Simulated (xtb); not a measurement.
xtb input:

```bash
xtb mol.xyz --gfn 1 --opt tight --chrg 0 --uhf 1
```
mol.xyz:
```
3

Ta     0.11608780    -0.09413614     0.11378405
O      0.50721003     0.63472421    -1.40720343
O     -1.56651118     0.22426804     0.36892397
```

Question: Predict the final energy.

Answer: -11.28884 Eh (GFN1-xTB).
